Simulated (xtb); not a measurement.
The aim was a calculation of C$_{2}$H$_{4}$Cl (SMILES C[CH-]Cl), charge -1, singlet, at a GFN2-xTB geometry with GFN2-xTB (xtb).

xtb was given this input:
```
$ xtb mol.xyz --gfn 2 --chrg -1 --uhf 0 --json

# file mol.xyz
6

C    -0.04236295    0.94301768    0.11643630
C     1.46068694    0.70302549   -0.00366344
Cl   -0.80766603   -0.77835367    0.01458756
H    -0.36931829    1.35703846   -0.87902207
H     1.94738318    1.68689299   -0.01568052
H     1.83394692    0.15833098    0.87083844
H     1.80836665    0.15349103   -0.90076143
```

What the program printed (banner, timings and long lists left out):

```
   ID    Z sym.   atoms
    1    6 C      1, 2
    2   17 Cl     3
    3    1 H      4-6

           -------------------------------------------------
          |                Calculation Setup                |
           -------------------------------------------------

           -------------------------------------------------
          |                 G F N 2 - x T B                 |
           -------------------------------------------------

          ...................................................
          :                      SETUP                      :
          :.................................................:
          :  # basis functions                  21          :
          :  # atomic orbitals                  20          :
          :  # shells                           10          :
          :  # electrons                        19          :
          :  max. iterations                   250          :
          :  Hamiltonian                  GFN2-xTB          :
          :  restarted?                      false          :
          :  GBSA solvation                  false          :
          :  PC potential                    false          :
          :  electronic temp.          300.0000000     K    :
          :  accuracy                    1.0000000          :
          :  -> integral cutoff          0.2500000E+02      :
          :  -> integral neglect         0.1000000E-07      :
          :  -> SCF convergence          0.1000000E-05 Eh   :
          :  -> wf. convergence          0.1000000E-03 e    :
          :  Broyden damping             0.4000000          :
          :  net charge                         -1          :
          :  unpaired electrons                  0          :
          ...................................................

 iter      E             dE          RMSdq      gap      omega  full diag
   1    -10.4492294 -0.104492E+02  0.568E+00    2.78       0.0  T
   2    -10.4796853 -0.304560E-01  0.269E+00    3.03       1.0  T
   3    -10.4693547  0.103306E-01  0.175E+00    3.54       1.0  T
   4    -10.4833364 -0.139817E-01  0.899E-01    3.17       1.0  T
   5    -10.4855558 -0.221940E-02  0.293E-01    3.25       1.0  T
   6    -10.4857067 -0.150936E-03  0.186E-01    3.24       1.0  T
   7    -10.4857642 -0.574332E-04  0.114E-01    3.22       1.0  T
   8    -10.4857802 -0.160530E-04  0.574E-02    3.20       1.0  T
   9    -10.4857882 -0.795528E-05  0.320E-02    3.20       1.3  T
[...]
         :: total energy             -10.425941068205 Eh    ::
[...]
        20                          0.4445855              12.0978
      -------------------------------------------------------------
                  HL-Gap            0.1174605 Eh            3.1963 eV
             Fermi-level           -0.0560624 Eh           -1.5255 eV

     #   Z          covCN         q      C6AA      α(0)
     1   6 C        2.766    -0.119    31.006     9.119
     2   6 C        2.856    -0.178    32.634     9.363
     3  17 Cl       0.906    -0.460   114.296    16.356
     4   1 H        0.918    -0.069     4.591     3.351
     5   1 H        0.924    -0.095     5.397     3.633
     6   1 H        0.924    -0.079     4.874     3.452

 Mol. C6AA /au·bohr⁶  :        820.011145
 Mol. C8AA /au·bohr⁸  :      23372.234130
 Mol. α(0) /au        :         45.274635

Wiberg/Mayer (AO) data.
largest (>0.10) Wiberg bond orders for each atom

 ---------------------------------------------------------------------------
     #   Z sym  total        # sym  WBO       # sym  WBO       # sym  WBO
 ---------------------------------------------------------------------------
     1   6 C    3.209 --     2 C    1.440     4 H    0.968     3 Cl   0.780
     2   6 C    3.439 --     1 C    1.440     6 H    0.978     5 H    0.964
     3  17 Cl   0.838 --     1 C    0.780
     4   1 H    0.995 --     1 C    0.968
     5   1 H    0.991 --     2 C    0.964
     6   1 H    0.994 --     2 C    0.978
 ---------------------------------------------------------------------------

Topologies differ in total number of bonds
Writing topology from bond orders to xtbtopo.mol

molecular dipole:
                 x           y           z       tot (Debye)
 q only:       -0.354      -0.276      -0.050
   full:        0.009       0.002      -0.140       0.357
molecular quadrupole (traceless):
                xx          xy          yy          xz          yz          zz
 q only:       -2.933      -4.114      -0.563      -0.741       0.356       3.496
  q+dip:       -3.037      -4.652      -1.554       0.781      -0.459       4.592
   full:       -3.241      -4.125      -0.788       0.839      -0.516       4.028

           -------------------------------------------------
          | TOTAL ENERGY              -10.425941068205 Eh   |
          | GRADIENT NORM               0.084532458474 Eh/α |
          | HOMO-LUMO GAP               3.196262216145 eV   |
           -------------------------------------------------

normal termination of xtb
```

Question: Why isn't this the intended calculation, and what should change?

Answer: The first line of the XYZ file counts one atom too few. The run ends without an error, but with the wrong result: -10.42594 Eh against -10.99842 Eh for the correct input (359.2 kcal/mol). Signs: gap 3.20 eV in place of 4.65 eV; gradient norm 0.085 Eh/bohr in place of 0.000 Eh/bohr. Mend: give the true count.
```diff
 # file mol.xyz
-6
+7
```
